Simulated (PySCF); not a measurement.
# Computed properties of Al2(mu-NH2)2(H)4 (Al₂H₈N₂), SMILES [NH2][AlH2].[NH2][AlH2] (of the two monomers; the molecule is their bridged dimer), neutral, multiplicity 1

Al2(mu-NH2)2(H)4 (Al2H8N2), SMILES [NH2][AlH2].[NH2][AlH2] (of the two monomers; the molecule is their bridged dimer), neutral, multiplicity 1. Coordinates come from a PBE0-D3(BJ)/def2-SVP optimisation. The isomer is the one that the SMILES or the coordinates give; other isomers of the formula were not compared. Other conformers were not sampled. All values are computed for the isolated molecule unless a solvent is named; none is compared with measurement here.

**Structure.** The optimised structure has D2h symmetry. All 30 harmonic modes at PBE0-D3(BJ)/def2-SVP (PySCF) are real, so it is a minimum.

**Vibrations.** The strongest infrared lines (harmonic, unscaled, degenerate partners summed) lie at 760 cm⁻¹ (624 km/mol, H 74 %, Al 19 %), 855 cm⁻¹ (616 km/mol, H 75 %, N 22 %), 1911 cm⁻¹ (581 km/mol, H 95 %). The softest mode is at 95 cm⁻¹ and the zero-point energy is 52.8 kcal/mol.

**Electronic structure.** B3LYP/def2-TZVP (PySCF) places the frontier levels at -7.78 and -0.48 eV, a gap of 7.30 eV, and gives a dipole moment of 0.00 D and a mean polarisability of 68.6 bohr³. PBE/def2-TZVP (PySCF) at the same geometry gives -6.69 and -1.01 eV, so its gap is 1.62 eV narrower. An orbital gap is neither the optical nor the fundamental gap.

**Excitations.** TDDFT-CAM-B3LYP/def2-SVPD (PySCF) has S1 at 6.90 eV (180 nm, f = 0.000, dark); the most intense of the 10 singlets computed lies at 7.23 eV (f = 0.15). T1 (TDA) is at 6.48 eV. TDDFT-PBE/def2-SVPD (PySCF) puts S1 at 5.77 eV. No vertical singlet excitation falls in the visible range (under 3.1 eV).

**NMR.** GIAO shifts at B3LYP/pcSseg-1 (PySCF) (non-relativistic, atoms alike by connectivity averaged): ¹H from 1.1 to 4.5 ppm against TMS.
